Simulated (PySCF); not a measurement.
Input for PySCF:
```python
from pyscf import gto, scf, dft

mol = gto.Mole()
mol.atom = '''
    S    -0.036100    0.612300   -0.000000
    H    -0.937100   -0.362400   -0.000000
    H     0.973200   -0.249900    0.000000
'''
mol.basis = '3-21g'
mol.charge = 0
mol.spin = 2
mol.verbose = 4
mol.build()

mf = dft.UKS(mol)
mf.xc = 'camb3lyp'
mf.kernel()
```

### Question
Give the total energy at the level CAMB3LYP/3-21G (PySCF).

### Answer
-397.1572 Eh

### Question
Give the dipole moment at the level CAMB3LYP/3-21G.

### Answer
0.72 D

### Question
Predict the Mulliken (on the basis functions themselves) charges in atom order from CAMB3LYP/3-21G.

### Answer
S1 0.15, H2 -0.07, H3 -0.07

### Question
What <S^2> does CAMB3LYP/3-21G give?

### Answer
2.004

### Question
Predict the nuclear repulsion energy from CAMB3LYP/3-21G.

### Answer
13.0337 Eh

These values belong to the state on which the SCF converged, which isn't shown to be the lowest.
